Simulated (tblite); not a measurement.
Compound: C4H9F3Si.
Numbering: `[CH3:1][SiH2:2][CH2:3][C:4]([F:5])([F:6])[CH2:7][F:8]` (hydrogens: H9, H10, H11 on C1; H12, H13 on Si2; H14, H15 on C3; H16, H17 on C7)

Geometry (GFN2-xTB, Å), atoms numbered from 1 in this order:
```xyz
17
C4H9F3Si angstrom
C      2.1697   -0.6372   -0.0873
Si     1.0118    0.2631    1.1127
C     -0.1185    1.4787    0.1574
C     -1.0385    0.8315   -0.8431
F     -0.3289    0.1846   -1.8216
F     -1.7420    1.7863   -1.5330
C     -2.0243   -0.1890   -0.2632
F     -2.4448    0.1845    0.9798
H      1.6236   -1.2320   -0.8143
H      2.7837    0.0668   -0.6429
H      2.8387   -1.3029    0.4497
H      1.7712    1.1041    2.0442
H      0.1807   -0.6909    1.8555
H     -0.7437    2.0320    0.8564
H      0.4862    2.2070   -0.3847
H     -2.9063   -0.2672   -0.9062
H     -1.5256   -1.1579   -0.1693
```

Method: GFN2-xTB as coded in tblite; computed harmonic values from a numerical Hessian at the method's own geometry, unscaled. Against measured fundamentals such values can be off by several per cent, at times by over 20. Modes of hydrogen on silicon can be 10 to 20 % off. One conformer, not necessarily the lowest.

Harmonic wavenumbers (cm⁻¹): 28.5, 65.2, 92.7, 134.7, 147.1, 185.7, 242.8, 319.0, 347.2, 419.2, 437.4, 485.2, 539.0, 589.9, 668.6, 704.6, 760.6, 775.2, 803.4, 824.8, 830.7, 850.4, 881.7, 1004.6, 1047.2, 1083.4, 1161.6, 1200.7, 1225.9, 1259.9, 1320.6, 1373.8, 1417.8, 1455.5, 1472.6, 1477.6, 2236.5, 2244.7, 2969.3, 2971.7, 2994.0, 3017.8, 3033.9, 3039.7, 3046.5.

A = 2198, B = 1182, C = 971.5 MHz; mass 142.043 u (most abundant isotopes); point group C1, symmetry number 1.

Task: Zero-point energy?

Result: ½Σν̃ = 26594 cm⁻¹ = 318.14 kJ/mol.

Task: What is S at 400 K and 1 bar for an ideal gas of classical rigid rotors and harmonic oscillators?

Result: Translation 176.78, rotation 125.98, vibration 177.64: S = 480.4 J/(mol K).

Task: And Cp and H(400 K) − H(0)?

Result: Cp = 202.37 J/(mol K), of which vibrations give 169.11 (their classical limit is 45 R = 374.2); H(400 K) − H(0) = 48.91 kJ/mol without the zero-point energy, 35.61 from vibrations.

Task: Blend soft modes into free rotors: weight 1/[1 + (100 cm⁻¹/ν̃)⁴] for the oscillator and the rest for a rotor with moment μB/(μ + B), μ = h/(8π²ν), B = 10⁻⁴⁴ kg m². What vibrational entropy results?

Result: 160.89 J/(mol K) in place of 177.64, which changes −T·S at 400 K by +6.70 kJ/mol.

Task: How do the functions run with temperature in this model?

Result: 
```json
{"T (K)": "50", "S (J/(mol K))": "252.1", "Cp (J/(mol K))": "58.7", "H − H(0) (kJ/mol)": "2.23", "G − H(0) (kJ/mol)": "-10.37", "ln q(vib)": "0.86"}
{"T (K)": "100", "S (J/(mol K))": "300.2", "Cp (J/(mol K))": "81.8", "H − H(0) (kJ/mol)": "5.77", "G − H(0) (kJ/mol)": "-24.25", "ln q(vib)": "2.30"}
{"T (K)": "298.15", "S (J/(mol K))": "426.6", "Cp (J/(mol K))": "164.6", "H − H(0) (kJ/mol)": "30.16", "G − H(0) (kJ/mol)": "-97.02", "ln q(vib)": "7.90"}
{"T (K)": "373.15", "S (J/(mol K))": "466.7", "Cp (J/(mol K))": "193.1", "H − H(0) (kJ/mol)": "43.60", "G − H(0) (kJ/mol)": "-130.53", "ln q(vib)": "9.94"}
{"T (K)": "500", "S (J/(mol K))": "528.9", "Cp (J/(mol K))": "232.6", "H − H(0) (kJ/mol)": "70.71", "G − H(0) (kJ/mol)": "-193.75", "ln q(vib)": "13.30"}
{"T (K)": "750", "S (J/(mol K))": "634.1", "Cp (J/(mol K))": "285.5", "H − H(0) (kJ/mol)": "136.03", "G − H(0) (kJ/mol)": "-339.57", "ln q(vib)": "19.53"}
{"T (K)": "1000", "S (J/(mol K))": "721.2", "Cp (J/(mol K))": "319.2", "H − H(0) (kJ/mol)": "211.91", "G − H(0) (kJ/mol)": "-509.31", "ln q(vib)": "25.18"}
```

q(vib) and H(0) count from the zero-point level.

Task: What must be added to the electronic energy to get the Gibbs energy at 400 K and 1 bar?

Result: ZPE + [H(400 K) − H(0)] − T·S = 318.14 + 48.91 − 192.16 = 174.89 kJ/mol.

Hindered rotation and anharmonicity are outside this model. Other conformers, if any are populated, would add a mixing term that is left out. The structure is chiral; the term R ln 2 for an equal mix with its mirror image is left out.

The run took 0.94 s of wall time on Arm Neoverse N1, one thread, shared host with 64 logical CPUs at a one-minute load of 53. This covers the Hessian and the dipole derivatives.
